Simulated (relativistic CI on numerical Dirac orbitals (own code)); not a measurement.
# Rn XIX: sensitivity of the levels to the model

Base calculation: Dirac-Coulomb-Breit CI, separate exchange-only KLI orbitals for each configuration, a model potential for QED, unscaled Slater integrals.

Configuration list (outside the closed core [Kr] 4d10): 4f¹⁴5s²5p⁶, 4f¹⁴5s²5p⁵5d, 4f¹⁴5s5p⁶5d, 4f¹⁴5s²5p⁵5f, 4f¹⁴5s5p⁶5f, 4f¹⁴5s²5p⁵5g, 4f¹⁴5s²5p⁵6s, 4f¹⁴5s5p⁶5g, 4f¹⁴5s²5p⁵6p, 4f¹³5s²5p⁶5d, 4f¹⁴5s²5p⁵6d, 4f¹⁴5s5p⁶6s, 4f¹⁴5s5p⁶6p, 4f¹⁴5s²5p⁵7s, 4f¹³5s²5p⁶6s, 4f¹⁴5s²5p⁵6f, 4f¹⁴5s²5p⁵7p, 4f¹⁴5p⁶5d², 4f¹⁴5p⁵5d³, 4f¹⁴5p⁵5d²5f, 4f¹⁴5p⁵5d²5g, 4f¹⁴5p⁵5d²6s, 4f¹⁴5p⁶5f², 4f¹⁴5p⁵5d5f², 4f¹⁴5p⁵5f³, 4f¹⁴5p⁵5f²5g, 4f¹⁴5p⁵5f²6s. Double excitations out of closed p, d and f shells are left out; levels of such configurations are missing from the list, as are those of other unlisted configurations, and high levels can miss mixing partners. These lack a partner that the ground configuration has and come out too high: 4f¹⁴5s²5p⁵6p, 4f¹³5s²5p⁶5d, 4f¹⁴5s²5p⁵6d, 4f¹⁴5s²5p⁵7s, 4f¹³5s²5p⁶6s.

The lowest level and the first level of each name with at least 55 % of one term (blank where a level has no safe partner in the second run):

```csv
Level,Base (cm⁻¹),Shift (cm⁻¹)
4f¹⁴5s²5p⁶ ¹S0,0,0
4f¹⁴5s²5p⁵5d ³P°0,622972,+3932
4f¹⁴5s²5p⁵5d ³P°1,639932,+2787
4f¹⁴5s²5p⁵5d ³F°3,654775,+969
4f¹⁴5s²5p⁵5d ³F°4,691576,+2492
4f¹⁴5s²5p⁵5d ³D°3,725823,-1144
4f¹⁴5s²5p⁵5d ³F°2,962302,+1723
4f¹⁴5s²5p⁵5d ¹P°1,1054533,-9902
4f¹⁴5s²5p⁵6s ³P°2,1376538,+503
4f¹⁴5s²5p⁵6s ¹P°1,1385191,-377
4f¹⁴5s5p⁶5d ³D1,1405267,+7515
4f¹⁴5s5p⁶5d ³D2,1424186,+6431
4f¹⁴5s5p⁶5d ³D3,1464175,+5959
4f¹⁴5s²5p⁵5f ³G4,1510395,+575
```

At this charge energies of transitions that change n are usually good to better than 1 %, and those within a shell (Δn = 0) to a few per cent.

**Question.** One thing was changed in a second run, which moved the levels as shown. Which?
A. QED terms removed
B. valence Slater integrals scaled by 0.9
C. configuration mixing switched off
D. Breit term removed

**Answer.** B. Valence Slater integrals scaled by 0.9. Scaling acts on the splittings between terms and on the mixing, and leaves the fine structure of pure LS terms nearly alone; in jj coupling it moves the levels of one term differently.

LS names give the leading component of a level, which can be under half, so a name can repeat, a term be missing and a line seem to break the LS rules.

Time and hardware: two timed runs behind this needed 7 s of wall time each, on one thread of Arm Neoverse N1. The hosts were shared, so the times are rough.
